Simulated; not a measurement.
Reactions of `[NH2][GeH2][CH2][SiH3]`.

Calculated with an electronic-structure code (gas phase, PBE0-D4/def2-TZVP geometries, no zero-point term in ΔE). CCSD(T)/CBS adds triple-zeta CCSD(T) − MP2 to the extrapolated MP2 energy (def2 sets, frozen cores). This one scheme is used for every species. DFT in def2-TZVPP. Elements past krypton have def2 core potentials. For Ge, Sb outer-core shells are correlated without core-valence functions, which leaves a few kJ/mol of doubt a bond. Scalar relativity is left out up to krypton. Each species was taken in one conformer, which may not be the lowest.

```
                                                                                reaction  r2SCAN-D4 (kJ/mol)  CCSD/CBS(def2) (kJ/mol)
                         `[NH2][GeH2][CH2][SiH3]` + `FCS` → `FCSC[SiH3]` + `[NH2][GeH3]`                  44                       49
`[NH2][GeH2][CH2][SiH3]` + `[NH2][GeH2][NH2]` → `[NH2][GeH2][NH][GeH2][NH2]` + `C[SiH3]`                 -34                      -32
         `[NH2][GeH2][CH2][SiH3]` + `N[SiH](O)F` → `[NH2][GeH2][O][SiH](N)F` + `C[SiH3]`                 -71                      -65
                       `[NH2][GeH2][CH2][SiH3]` + `C=N` → `C=[N][GeH2][NH2]` + `C[SiH3]`                 -19                      -13
                            `[NH2][GeH2][CH2][SiH3]` + HCl → `[NH2][GeH2][CH2]Cl` + SiH₄                  74                       76
                          `[NH2][GeH2][CH2][SiH3]` + HCl → `[NH2][GeH2][Cl]` + `C[SiH3]`                -102                      -93
        `[NH2][GeH2][CH2][SiH3]` + `[OH][SbH2]` → `[OH][SbH][CH2][SiH3]` + `[NH2][GeH3]`                   1                        0
```

(1) Give the CCSD(T)/CBS values in the same order. (Estimate.)

Largest T1 diagnostic: 0.014, for `[OH][SbH2]`.

Answers

(1) The calculation gave: 48, -33, -65, -13, 76, -91, -1 kJ/mol.

Wall times of runs on species here (2 to 14 atoms): PBE0-D4/def2-TZVPP single point (17 runs), 0.2 to 5.5 s each on 2 to 4 threads, plus one NVIDIA H100 GPU for 2 of the runs; PBE0-D4/def2-TZVP vibrational analysis (11 runs), 1.5 s to 2.9 min each on 2 to 4 threads. They ran on various AMD EPYC and Arm Neoverse processors (where recorded). Some hosts and some GPUs were shared, so the times are rough. The program was a development build.
